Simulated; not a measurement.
All-electron atom: neutral actinium in [Rn] 6d(up 0.75, down 0.25) 7s2 (fractional occupations, a model configuration). Method: scalar-relativistic Kohn-Sham, PBE, spin-polarised, spherical densities, finite nucleus; Fermi nuclear charge, rms radius 5.6697 fm; computed with a radial shooting solver on a logarithmic mesh with Libxc functionals.

Unscreened Slater integrals over Kohn-Sham orbitals (hartree). They are taken over the spin-up orbitals.

integral,value
"F0(6d,6d)",0.25738
"F2(6d,6d)",0.13086
"F4(6d,6d)",0.085183
"F0(6d,7s)",0.22628
"G2(6d,7s)",0.092720
"F0(6d,6p)",0.31546
"F2(6d,6p)",0.13527
"G1(6d,6p)",0.13657
"G3(6d,6p)",0.085045
"F0(7s,7s)",0.20858
"F0(7s,6p)",0.25678
"G1(7s,6p)",0.024382
"F0(6p,6p)",0.45538
"F2(6p,6p)",0.24859

Derived for the open shells (J is the average intra-shell exchange parameter used in DFT+U). 6d: Racah B = F2/49 - 5 F4/441 = 0.001705 hartree, C = 35 F4/441 = 0.006761 hartree, C/B = 3.97, F4/F2 = 0.651, J = (F2 + F4)/14 = 0.01543 hartree.

Timing: the calculation behind this needed 0.36 s on one thread (processor not recorded).
